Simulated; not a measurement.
Results of a calculation; reference values are marked as such.
All-electron atom: the dubnium ion Db6+ in [Rn] 5f13. Level of theory: scalar-relativistic Kohn-Sham, BLYP, spin-polarised, spherical densities, finite nucleus; open shells are filled with parallel spins first (spin-orbit coupling, left out, can overturn this in heavy ions); Fermi nuclear charge, rms radius 5.96 fm (estimated from 0.836 A^(1/3) + 0.57 fm) (a radial shooting solver on a logarithmic mesh with Libxc functionals).

Normalised radial functions P(r) = r R(r), r in bohr:

r,6s up,6p up
0.0004774,0.0752,0.0014
0.0007354,0.0965,0.0027
0.001133,0.1208,0.0052
0.001745,0.1457,0.0101
0.002688,0.1655,0.0194
0.00414,0.1692,0.0366
0.006377,0.1389,0.0664
0.009822,0.0546,0.1131
0.01513,-0.0857,0.1718
0.0233,-0.2233,0.2097
0.0359,-0.2078,0.1507
0.05574,0.0828,-0.0707
0.08585,0.3432,-0.2806
0.1322,-0.0145,-0.0700
0.2037,-0.4698,0.3758
0.3138,0.2301,0.0202
0.4833,0.5638,-0.5675
0.7444,-0.7088,0.2012
1.147,-1.1115,1.0325
1.766,-0.4062,0.6789
2.721,-0.0400,0.1398
4.191,-0.0006,0.0063

6s up: eigenvalue -156.12 eV, 5 radial nodes at r = 0.0118, 0.0506, 0.131, 0.285, 0.600 bohr, <r> = 1.09 bohr, 90 % of the charge inside 1.53 bohr. 6p up: eigenvalue -106.18 eV, 4 radial nodes at r = 0.0497, 0.141, 0.317, 0.692 bohr, <r> = 1.33 bohr, 90 % of the charge inside 1.89 bohr.

Run time: the calculation behind this took 0.36 s of wall time on one thread (processor not recorded).
